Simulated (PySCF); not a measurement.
# How methods differ on the ionisation energy of Bk⁶⁶⁺

Bk⁶⁶⁺ [Ar] 3d10 4s2 4p1 (2P) → Bk⁶⁷⁺ [Ar] 3d10 4s2 (1S), as a difference of total energies. All numbers are calculated (PySCF 2.14, the spin-free X2C one-electron Hamiltonian (Gaussian nucleus), in an uncontracted even-tempered set (17 s from 11 bohr⁻², ratio 2.5; 14 p from 14 bohr⁻², ratio 2.5; 7 d from 25 bohr⁻², ratio 2.5; 4 f from 65 bohr⁻², ratio 2.7; 4 g from 97 bohr⁻², ratio 2.7)). Correlated levels: outer shells: [Ne] frozen; virtual orbitals above 40 to 60 times the deepest correlated orbital energy dropped. The calculations carry no spin-orbit coupling.

```csv
method,ionisation energy (eV)
UHF,4729.9
LDA,4733.4
PBE,4732.9
PBE0,4732.5
r2SCAN,4732.2
B2PLYP,4732.4
r2SCANh,4732.1
MP2 (outer shells),4731.1
SCS-MP2 (outer shells),4730.9
```

A first-order spin-orbit estimate (lowest level to lowest level, LS coupling) adds 242.9 eV.

Breit and QED terms and the two-electron picture change are absent.

First order in ζ underestimates the shift of j = l − 1/2 levels at high Z.

For comparison: 5040 ± 40 eV (theoretical estimate listed by NIST; NIST Atomic Spectra Database, ionization energies).
